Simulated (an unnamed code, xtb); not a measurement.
# Two isomers of C5H4ClFO2

Structure a: `CC1=C(Cl)C(=O)O[C@@H]1F`, a singlet. Structure b: `O=C1OCC(F)=C1CCl`, a singlet. Both are isolated molecules in the gas phase, relaxed with PBE-D3(BJ)/def2-SVP; the shapes shown needn't be the lowest conformers.

a (Å):

| atom | x (Å) | y (Å) | z (Å) |
| --- | --- | --- | --- |
| C | 0.3552 | -0.1223 | -2.8573 |
| C | 0.6431 | -0.6310 | -1.4942 |
| C | 1.4317 | -0.1332 | -0.5157 |
| C | 1.4437 | -1.0596 | 0.6608 |
| C | 0.0869 | -1.9388 | -0.9683 |
| Cl | 2.3588 | 1.3048 | -0.5140 |
| F | 0.4770 | -2.9857 | -1.7737 |
| O | 2.0152 | -0.9743 | 1.7133 |
| O | 0.6060 | -2.1194 | 0.3308 |
| H | -0.7319 | 0.0604 | -2.9955 |
| H | 0.6489 | -0.8807 | -3.6134 |
| H | 0.9029 | 0.8181 | -3.0534 |
| H | -1.0259 | -1.9595 | -0.9132 |

b (Å):

```xyz
13

C     0.1170   -0.8319   -2.7137
C     1.6685   -0.9403   -1.0129
C     0.2830   -1.0884   -0.4619
C    -0.6390   -1.0352   -1.4466
C    -2.1211   -1.0697   -1.3881
Cl   -2.8055    0.5973   -1.1577
F     0.0919   -1.2510    0.8396
O    -0.2997   -0.7367   -3.8416
O     1.4750   -0.7864   -2.4133
H     2.3028   -1.8317   -0.8066
H     2.1868   -0.0484   -0.5937
H    -2.4877   -1.6875   -0.5479
H    -2.5273   -1.4487   -2.3446
```

Problem. Which of the two would you expect CCSD(T)/def2-SVP + ΔMP2/def2-TZVPP electronic energies to favour?

Solution. Structure a; the calculation gives E(b) − E(a) = +30.7 kJ/mol.

The same difference at several levels:

```
                             level             geometry  E(b) − E(a) (kJ/mol)  departure from the last row (kJ/mol)  job, with rough time for the two
                          GFN2-xTB             GFN2-xTB                   +22.8                                  −7.9                      optimisation
                         HF/STO-3G             GFN2-xTB                    −3.7                                 −34.4               single point, 0.4 s
                r2SCAN-D4/def2-SVP             GFN2-xTB                   +29.4                                  −1.4               single point, 3.5 s
               PBE-D3(BJ)/def2-SVP  PBE-D3(BJ)/def2-SVP                   +26.6                                  −4.1                optimisation, 20 s
                       HF/def2-SVP  PBE-D3(BJ)/def2-SVP                   +26.2                                  −4.5           part of the CCSD(T) run
                      MP2/def2-SVP  PBE-D3(BJ)/def2-SVP                   +38.7                                  +7.9           part of the CCSD(T) run
                  CCSD(T)/def2-SVP  PBE-D3(BJ)/def2-SVP                   +36.1                                  +5.4                      single point
CCSD(T)/def2-SVP + ΔMP2/def2-TZVPP  PBE-D3(BJ)/def2-SVP                   +30.7                                                      single point, 96 s
```

As drawn, both hold the same kinds of bond in the same numbers. Structure a has 1 methyl group, b 0.

HF/STO-3G puts the two in the other order. The largest departure from CCSD(T)/def2-SVP + ΔMP2/def2-TZVPP is that of HF/STO-3G, 34.4 kJ/mol. The last row adds to CCSD(T) the change of the MP2 difference between the two basis sets, here −5.4 kJ/mol.

With thermal terms from frequencies at re-optimised GFN2-xTB minima (ideal gas, soft modes damped towards free rotors, one conformer each, 298.15 K, 1 atm): on the last row, ΔE + ΔZPE = +31.9, ΔH = +31.0, ΔG = +32.4 kJ/mol.

The correlated steps freeze 13 core orbitals. Mirror images aren't counted in ΔG. Programs: unnamed code, xtb 6.7.1; the last row on 4 threads of Arm Neoverse V2 on a shared host.

Wall-clock times with 13 atoms in the input: unnamed code (10 runs), 0.2 to 39 s each. They ran on 4 threads of Arm Neoverse V2. The times give a sense of scale. The machines were shared with other jobs. The unnamed code was a development build.
